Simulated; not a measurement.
Values are calculated unless marked as measured or tabulated.
Valence configurations of Am+ (all share [Rn]). Level of theory: Dirac Kohn-Sham, PBE, spin-unpolarised, spherical densities, finite nucleus; open shells fill j = l - 1/2 first; Fermi nuclear charge, rms radius 5.9048 fm (a radial shooting solver on a logarithmic mesh with Libxc functionals). Energies are relative to 5f7 7s1; eigenvalues in eV.

valence	E (eV)	e(5f5/2)	e(5f7/2)	e(6d3/2)	e(7p1/2)	e(7s1/2)
5f7 7s1	0.000	-9.025	-7.880	-	-	-8.999
5f7 6d1	2.064	-7.851	-6.714	-6.262	-	-
5f6 6d1 7s1	1.884	-12.346	-	-8.136	-	-9.636
5f7 7p1	3.237	-10.051	-8.901	-	-6.360	-
5f7 6d0.5 7s0.5	1.008	-8.414	-7.273	-6.632	-	-8.698
5f8	2.469	-5.232	-4.185	-	-	-
5f6 7s2	0.523	-13.860	-	-	-	-10.329
5f6.5 6d0.5 7s1	0.675	-10.647	-9.457	-7.586	-	-9.328
5f5.5 6d0.5 7s1 7p1	6.989	-16.733	-	-10.457	-7.391	-11.196
5f6 6d1 7p1	5.356	-13.349	-	-8.904	-6.727	-

NIST lists [Rn] 5f7 7s1 as the ground configuration; this level of theory agrees among the configurations tried. The energies are those of spherical spin-averaged densities, not of single terms.

Cost: 10 timed runs behind this took 0.26 to 0.3 s of wall time each (median 0.29 s), on one thread (processor not recorded).
